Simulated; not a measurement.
Calculated with an electronic-structure code (gas phase, PBE0-D4/def2-TZVP geometries, no zero-point term in ΔE). CBS: MP2 limit from def2 TZ/QZ plus the TZ coupled-cluster correction, frozen cores. This one scheme is used for every species. DFT in def2-TZVPP. HSE06 is defined as in plane-wave codes. For Ge outer-core shells are correlated without core-valence functions, which leaves a few kJ/mol of doubt a bond. Scalar relativity is left out up to krypton. One conformer a species, not always the lowest.

Reaction (formal exchange of groups at a C–B bond): `CB(Cl)O[SiH3]` + `[F][AlH][GeH3]` → `[CH3][Al]([F])[GeH3]` + `[SiH3]OBCl`

`CB(Cl)O[SiH3]`:

Z-matrix (Å, degrees):
```
C
B 1 1.557
H 1 1.094 2 110.4
H 1 1.094 2 110.3 3 116.7
H 1 1.091 2 112.1 3 -121.7
Cl 2 1.791 1 119.0 3 -58.1
O 2 1.343 1 122.9 3 122.0
Si 7 1.665 2 132.3 1 179.9
H 8 1.481 7 105.6 2 -179.9
H 8 1.482 7 110.1 2 61.1
H 8 1.482 7 110.1 2 -61.0
```

`[F][AlH][GeH3]`:

Z-matrix (Å, degrees):
```
Ge
Al 1 2.469
H 1 1.540 2 111.5
H 1 1.542 2 110.5 3 118.6
H 1 1.538 2 112.6 3 -121.4
F 2 1.652 1 116.9 3 149.2
H 2 1.581 1 126.9 3 -31.6
```

`[CH3][Al]([F])[GeH3]`:

```xyz
10

C    -0.898   -1.716    0.451
Al    0.577   -0.498    0.123
F     2.111   -1.105    0.262
Ge    0.461    1.894   -0.492
H    -0.824   -2.150    1.453
H    -0.872   -2.550   -0.257
H    -1.872   -1.228    0.363
H     1.161    2.786    0.552
H     1.147    2.170   -1.843
H    -0.991    2.397   -0.612
```

`[SiH3]OBCl`:

Z-matrix (Å, degrees):
```
Si
O 1 1.668
H 1 1.482 2 109.7
H 1 1.479 2 105.7 3 119.2
H 1 1.482 2 109.7 3 -121.7
B 2 1.335 1 132.7 3 60.9
Cl 6 1.771 2 120.6 1 0.0
H 6 1.191 2 121.3 1 180.0
```

```csv
level,ΔE (kJ/mol),difference from CCSD(T)/CBS
revPBE-D4,4.8,2.4
r2SCAN-D4,3.0,0.6
r2SCANh-D4,3.5,1.1
r2SCAN0-D4,4.4,2.0
r2SCAN,2.5,0.1
PBE0,3.2,0.8
HSE06,3.0,0.6
BHLYP,3.7,1.3
CAM-B3LYP,3.3,0.9
RPA@PBE/def2-TZVPP,3.3,0.9
HF/def2-SVP,12.2,9.8
MP2/def2-SVP,8.4,6.0
CCSD/def2-SVP,9.8,7.4
CCSD(T)/def2-SVP,9.5,7.1
HF/def2-QZVPP,7.3,4.9
HF/CBS(def2),7.3,4.9
CCSD(T)/CBS,2.4,0
```

Largest T1 diagnostic among the species: 0.013.

At CCSD(T), def2-SVP lies +7.1 kJ/mol from the extrapolated value and def2-TZVPP +0.5 kJ/mol. In def2-TZVPP, CCSD(T) changes the Hartree–Fock value by −4.4 kJ/mol (the triples alone add −0.7 kJ/mol) and MP2 changes it by −5.4 kJ/mol. From BLYP to BHLYP (50 % exact exchange), in def2-TZVPP and without D4, ΔE moves by +5.8 kJ/mol.

CCSD(T)/CBS has its own doubt, a few kJ/mol and more with outer-core shells, so smaller differences from it don't rank the levels.

Wall times of runs on species here (7 to 11 atoms): revPBE-D4/def2-TZVPP single point (4 runs), 1.3 to 2.9 s each on 2 to 4 threads; PBE0-D4/def2-TZVPP single point (4 runs), 2 to 4.2 s each on 2 to 4 threads; r2SCAN-D4/def2-TZVPP single point (4 runs), 2.8 to 5.5 s each on 2 to 4 threads; CCSD(T)/def2-QZVPP single point, 11 s on one NVIDIA H100 GPU, with 2 threads; PBE0-D4/def2-TZVP relaxation (4 runs), 11 to 55 s each on 2 to 4 threads; PBE0-D4/def2-TZVP vibrational analysis (4 runs), 54 s to 3.2 min each on 2 to 4 threads. They ran on AMD EPYC 7R13 or Arm Neoverse V2 (where recorded). Some hosts and some GPUs were shared, and the program was a development build.
